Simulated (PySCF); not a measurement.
**Highest orbital energy against ionisation energy along the halogens**

Calculated with PySCF 2.14, no spin-orbit coupling. Each cell gives −ε(HOMO) / ΔSCF in eV; NIST values include spin-orbit coupling, (s) semi-empirical, (t) theoretical.

```
                                species              UHF              LDA              PBE             PBE0           r2SCAN  NIST (lowest levels)
     F⁺ (aug-cc-pVTZ, non-relativistic)  35.649 / 33.391  26.184 / 35.259  26.463 / 35.424  29.040 / 35.254  27.048 / 35.111                34.971
Cl⁺ (aug-cc-pV(T+d)Z, non-relativistic)  23.653 / 22.593  18.340 / 23.965  18.373 / 23.849  19.953 / 23.844  18.731 / 23.812                23.814
Br⁺ (aug-cc-pVTZ-PP with ECP10MDF, ECP)  21.081 / 20.231  16.552 / 21.568  16.453 / 21.303  17.865 / 21.329  16.845 / 21.400                21.591
 I⁺ (aug-cc-pVTZ-PP with ECP28MDF, ECP)  18.365 / 17.661  14.678 / 19.012  14.521 / 18.704  15.731 / 18.722  14.821 / 18.733                19.131
At⁺ (aug-cc-pVTZ-PP with ECP60MDF, ECP)  17.287 / 16.642  13.941 / 18.059  13.741 / 17.720  14.873 / 17.721  13.993 / 17.667      17.88 ± 0.02 (s)
```

How far is −ε(HOMO) from ΔSCF on average for each method, and why?

UHF 1.10 eV; LDA -5.63 eV; PBE -5.49 eV; PBE0 -3.88 eV; r2SCAN -5.06 eV. Hartree-Fock orbital energies lack relaxation and so exceed the ΔSCF value; semilocal functionals have convex E(N) from self-interaction, so their HOMO lies far too high; exact exchange moves hybrids part of the way back.
